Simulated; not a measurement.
Reaction R1 → P1 + P2, each structure at its B3LYP-D3(BJ)/def2-TZVP stationary point, reached from a drawn start (curvature not checked).
R1, Cl2Cu (SMILES [Cl][Cu][Cl]) (charge 0, multiplicity 2):
```xyz
3

Cu     0.0000     0.0001    -0.0018
Cl     2.0797    -0.0037     0.0092
Cl    -2.0797     0.0036    -0.0074
```
P1, ClCu (SMILES [Cl][Cu]) (charge 0, multiplicity 1, Z-matrix in Å and degrees):
```
Cu
Cl 1 2.0920
```
P2: Cl atom, charge 0, multiplicity 2.

P less R. No zero-point or thermal terms; singlets are restricted closed shells; open shells are unrestricted; no spin–orbit coupling. The spin states of the d-block species are the ones drawn and need not be the lowest.

Frozen-core correlation throughout.

The values were computed with an electronic-structure code. No computed number here is a measurement.

```
level               reaction energy (eV)
------------------  --------------------
HF/def2-SVP                        2.731
HF/def2-QZVPP                      3.069
SVWN5/def2-TZVPP                   3.463
revPBE/def2-TZVPP                  2.714
B97M-V/def2-TZVPP                  2.929
B2PLYP/def2-TZVPP                  1.822
SCS-MP2/def2-SVP                   1.375
SCS-MP2/def2-QZVPP            (withheld)
CCSD(T)/def2-QZVPP            (withheld)
```

Some entries are withheld; supply them.


- SCS-MP2/def2-QZVPP, reaction energy (eV): 1.523
- CCSD(T)/def2-QZVPP, reaction energy (eV): 2.180
